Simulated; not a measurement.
Geometry (Å), basis def2-TZVPD:
```xyz
4

Al    -0.08488    -0.01305     0.03991
H      1.05810    -0.36792     1.15641
H      0.01897     1.55261    -0.42576
H      0.02637    -1.01507    -1.24947
```

Output of a run of the program:

```
WARN dft: RAYON_NUM_THREADS=1 ignored (pool sized by the plan → 1); use --threads N
Functional definition: HSE06
integrals: 0.01 GiB planned
447 factors; their error is unknown
integrals: 0.04 GiB planned
94 factors; integrals over basis functions are off by at most 2.9e-6 eV
mean field: 0.19 GiB planned
mean field evaluation 1: about -6641.5561 eV, gradient 6.6e0 eV
mean field evaluation 2: about -6641.8108 eV, gradient 3.8e0 eV
mean field evaluation 4: about -6641.8911 eV, gradient 9.8e-2 eV
mean field evaluation 8: about -6641.9024 eV, gradient 2.0e-3 eV
mean field -6641.90243964 eV, -244.0854126138 hartree, gradient 1.2e-5 eV, S^2 0.752105; 0 other end points of the search recorded, 0 dependent functions left out
the calculation of the forces begins
reference -6641.90250905 eV, -244.0854151642 hartree; 9, 8 occupied and 61, 62 virtual orbitals, 447 factors
Total energy: -6641.90250905 eV, -244.0854151642 hartree
Atom 0 at    -0.084879    -0.013047     0.039909 Å, force    -0.019270    -0.002958     0.009066 eV/Å
Atom 1 at     1.058097    -0.367924     1.156414 Å, force     0.021605    -0.008354     0.026216 eV/Å
Atom 2 at     0.018968     1.552609    -0.425763 Å, force    -0.001251     0.033891    -0.008586 eV/Å
Atom 3 at     0.026369    -1.015070    -1.249467 Å, force    -0.001084    -0.022579    -0.026696 eV/Å
Dipole moment:     0.110330     0.016960    -0.051875 e Å
```

**Question.** Write an input that produces this run.

**Answer.** This is not unique; one that fits is 
Input:
```yaml
crystal:
  periodic: [false, false, false]
  atoms:
    - {symbol: Al, position_ang: [-0.08487950, -0.01304734, 0.03990889]}
    - {symbol: H, position_ang: [1.05809656, -0.36792410, 1.15641379]}
    - {symbol: H, position_ang: [0.01896754, 1.55260936, -0.42576253]}
    - {symbol: H, position_ang: [0.02636943, -1.01506980, -1.24946679]}
basis:
  gaussian:
    orbitals: def2-TZVPD
hamiltonian:
  xc: {name: HSE06}
total_charge: -1
magnetization: {spin_polarized: true, initial_magnetization: 1}
output: {forces: true}
```
